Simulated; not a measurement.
Species: C$_{3}$H$_{9}$GaO$_{3}$ (charge 0, singlet). 
Coordinates optimised at B3LYP-D3(BJ)/def2-TZVP:
```
Ga
O 1 1.7716
C 2 1.4220 1 122.34
H 3 1.0935 2 109.16 1 121.58
H 3 1.0935 4 108.38 2 -118.88
H 3 1.0936 4 108.45 5 -117.53
O 1 1.7801 2 117.08 3 -179.92
C 7 1.4175 1 124.67 2 -179.32
H 8 1.0920 7 107.77 1 -176.82
H 8 1.0949 9 108.03 7 -121.71
H 8 1.0950 9 108.04 10 -116.91
O 1 1.7893 2 116.90 3 0.05
C 12 1.4166 1 125.61 2 -179.28
H 13 1.0923 12 107.99 1 -176.64
H 13 1.0950 14 108.00 12 -121.74
H 13 1.0951 14 108.02 15 -116.84
```
Charge 0, spin multiplicity 1.

Property: vertical triplet-singlet gap (E(triplet) - E(singlet); each state is the SCF solution reached for its spin; for the triplet the Hartree-Fock reference is unstable and T1 is 0.028), in eV. Cores are frozen in the correlated levels unless marked. Open shells are spin-unrestricted. No spin-orbit coupling. Frozen are the shells of the preceding noble gas and the d and f shells that filled before the atom's block. No relativistic terms. 

```
level               program  vertical triplet-singlet gap (eV)
------------------  -------  ---------------------------------
HF/aug-cc-pVTZ      unnamed                               5.25
SVWN5/def2-TZVPD    unnamed                               4.29
PBE/def2-TZVPD      unnamed                               4.35
r2SCAN/def2-TZVPD   unnamed                               4.65
B3LYP/def2-TZVPD    unnamed                               4.98
PBE0/def2-TZVPD     unnamed                               5.14
wB97X-V/def2-TZVPD  unnamed                               5.80
B2PLYP/def2-TZVPD   unnamed                               5.66
RI-MP2/aug-cc-pVTZ  unnamed                               6.43
```
